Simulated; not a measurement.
Results of a calculation; reference values are marked as such.
Species: the zinc ion Zn24+. Configuration: [He] 2s1 2p2 3p1 (not the ground configuration).

Level of theory: Dirac Kohn-Sham, PBE, spin-unpolarised, spherical densities, finite nucleus; open shells fill j = l - 1/2 first; Fermi nuclear charge, rms radius 3.9283 fm (a radial shooting solver on a logarithmic mesh with Libxc functionals).

Energy parts (eV):
part                      energy
total                 -33136.021
kinetic                33976.016
electron-nucleus      -69384.751
Hartree                 3074.766
exchange-correlation    -802.051

Orbitals (lengths in bohr, moments of r in powers of bohr; <r^-3> diverges for s and p1/2):
orbital	occ.	eigenvalue (eV)	<r^4>	<r^-3>
1s1/2	2	-11086.36	0.00002902	-
2s1/2	1	-2432.401	0.004487	-
2p1/2	2	-2349.029	0.002878	-
2p3/2	0	-2319.875	0.003028	923.6
3p1/2	1	-981.4090	0.09682	-
3p3/2	0	-973.5416	0.1000	250.5

The highest occupied level is 3p1/2 at -981.41 eV. The configuration is held as typed, so some empty levels lie below it. Summed over all electrons, <r^2> = 0.3900 bohr^2, which gives a Langevin (diamagnetic) susceptibility term of -0.309 x 10^-6 cm^3/mol.

Time and hardware: the run behind this needed 0.04 s of wall time on one thread (processor not recorded).
